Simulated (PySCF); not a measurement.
B2F4, charge +1, doublet, at a GFN2-xTB geometry (a state made from the parent by changing its charge; the spin is typed, not shown lowest). Base run: PBE0/STO-3G (PySCF).

The PySCF input:
```python
from pyscf import gto, scf, dft

mol = gto.Mole()
mol.atom = '''
    F    -1.526708   -0.947127    0.671788
    B    -0.979679   -0.056707   -0.049235
    F    -1.550747    0.768993   -0.826450
    B     0.979679    0.056707    0.049235
    F     1.625689   -0.731104   -0.708384
    F     1.451766    0.909237    0.863046
'''
mol.basis = 'sto-3g'
mol.charge = 1
mol.spin = 1
mol.verbose = 5
mol.build()

mf = dft.UKS(mol)
mf.xc = 'pbe0'
mf.kernel()
mf.analyze()
```

Each row names what was changed in the base input (with any setting that the change needs).

```csv
change,ΔE vs base (kcal/mol),<S^2>,SCF cycles,outcome
base,0.000,0.752,9,converged
charge = 1; multiplicity = 6,395.6,8.757,10,converged
reference = restricted open-shell,0.343,0.750,8,converged
charge = 3; multiplicity = 2,1032.7,0.790,21,converged
charge = 1; multiplicity = 4; reference = restricted open-shell,-,-,50,not converged
charge = 0; multiplicity = 1,-157.7,0.000,6,converged
charge = 3; multiplicity = 2; reference = restricted open-shell,1035.2,0.750,24,converged
charge = 2; multiplicity = 1,388.2,0.000,9,converged
charge = 2; multiplicity = 3,436.6,2.006,14,converged
charge = 1; multiplicity = 4,210.5,3.754,14,converged
```

Open shells are given as the SCF converged; they aren't shown to be the lowest states, and a large step between rows can be another state.

All states are at the same geometry, so the differences are vertical. Another spin state of an ion may lie lower. Anions depend strongly on diffuse functions, and one that lies above the neutral species isn't bound at this level. A row whose <S^2> is well above S(S+1) is a mixture of spin states.
